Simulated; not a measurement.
Ideal-gas functions of H$_{5}$NS$_{2}$Si, SMILES `N[SiH2]SS` at 298.15 K and 1 bar, from a frequency run at PBE0-D4/def2-TZVP.

Molar mass 111.27 g/mol, point group C1 (symmetry number 1), electronic degeneracy 1, moments of inertia 91.988, 237.208, 295.986 u Å². Harmonic wavenumbers (cm⁻¹, unscaled): 84, 136, 216, 262, 271, 404, 474, 525, 531, 740, 858, 870, 887, 907, 921, 1581, 2225, 2255, 2673, 3605, 3701.

Use S(trans) = R[1.5 ln M + 2.5 ln T − 1.1517]; rotational temperatures θ = 24.2544 K / I; S(rot) = R[ln(√π/σ · √(T³/θAθBθC)) + 1.5]; for each mode x = 1.438777 ν̃/T, S = R[x/(eˣ − 1) − ln(1 − e⁻ˣ)] and H = RT x/(eˣ − 1); 1 cm⁻¹ = 0.0119627 kJ/mol; R = 8.31446 J/(mol·K).

Problem. By hand: the entropy, in J/(mol·K).

Solution. Translation 167.6. Rotation: θ = 0.2637, 0.1022, 0.0819 K, giving 113.7. Vibration, mode by mode: 15.88, 11.96, 8.34, 6.90, 6.65, 3.97, 3.04, 2.50, 2.45, 1.10, 0.69, 0.66, 0.62, 0.57, 0.54, 0.03, 0.00, 0.00, 0.00, 0.00, 0.00, in all 65.9. Electronic 0.0. Sum 347.2 J/(mol·K).

Problem. By hand: H − E and G − E in kJ/mol, counted from the electronic energy.

Solution. Zero-point energy ½ × 24126 × 0.0119627 = 144.3; thermal vibration 11.1; translation, rotation and pV give 4 RT = 9.9. H − E = 165.3 kJ/mol, and G − E = 165.3 − 298.15 × 347.2/1000 = 61.8 kJ/mol.

Vibration gives 19 % of the entropy, 27.8 J/(mol·K) of it from the modes under 150 cm⁻¹: soft modes count most, and the harmonic formula is weakest for them. The sum counts one conformer and one mirror image; others add a mixing term.

Wall-clock times of runs on this molecule (9 atoms): PBE0-D4/def2-TZVP relaxation, 38 s; PBE0-D4/def2-TZVP vibrational analysis, 2.7 min. They ran on 2 threads of Arm Neoverse V2. The hosts were shared, and the program was a development build.
